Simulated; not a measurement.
Values are calculated unless marked as measured or tabulated.
Species: Ac4+. Configuration: [Hg] 6p5. Level of theory: scalar-relativistic Kohn-Sham, PBE, spin-polarised, spherical densities, finite nucleus; open shells are filled with parallel spins first (spin-orbit coupling, left out, can overturn this in heavy ions); Fermi nuclear charge, rms radius 5.6697 fm (a radial shooting solver on a logarithmic mesh with Libxc functionals).

Normalised radial functions P(r) = r R(r), r in bohr:

r,6s up,6p down
0.001182,0.0653,0.0025
0.001576,0.0777,0.0039
0.002119,0.0915,0.0063
0.002849,0.1051,0.0101
0.003831,0.1166,0.0160
0.00511,0.1227,0.0249
0.00687,0.1192,0.0385
0.009236,0.0999,0.0580
0.01232,0.0605,0.0833
0.01656,-0.0037,0.1146
0.02227,-0.0849,0.1449
0.0297,-0.1579,0.1603
0.03993,-0.1847,0.1398
0.05368,-0.1164,0.0612
0.07218,0.0522,-0.0717
0.09627,0.2244,-0.1951
0.1294,0.2349,-0.2028
0.174,-0.0185,-0.0159
0.2321,-0.3208,0.2406
0.312,-0.2830,0.2887
0.4195,0.1846,-0.0303
0.5595,0.5358,-0.4108
0.7523,0.2451,-0.3884
1.011,-0.4967,0.1435
1.36,-0.9558,0.7190
1.814,-0.8212,0.8690
2.438,-0.3972,0.5937
3.278,-0.1052,0.2387
4.373,-0.0144,0.0542
5.879,-0.0007,0.0053

6s up: eigenvalue -74.512 eV, 5 radial nodes at r = 0.0163, 0.0666, 0.171, 0.379, 0.835 bohr, <r> = 1.57 bohr, 90 % of the charge inside 2.21 bohr. 6p down: eigenvalue -52.061 eV, 4 radial nodes at r = 0.0622, 0.177, 0.411, 0.947 bohr, <r> = 1.87 bohr, 90 % of the charge inside 2.66 bohr.

Cost: the run behind this took 0.28 s on one thread (processor not recorded).
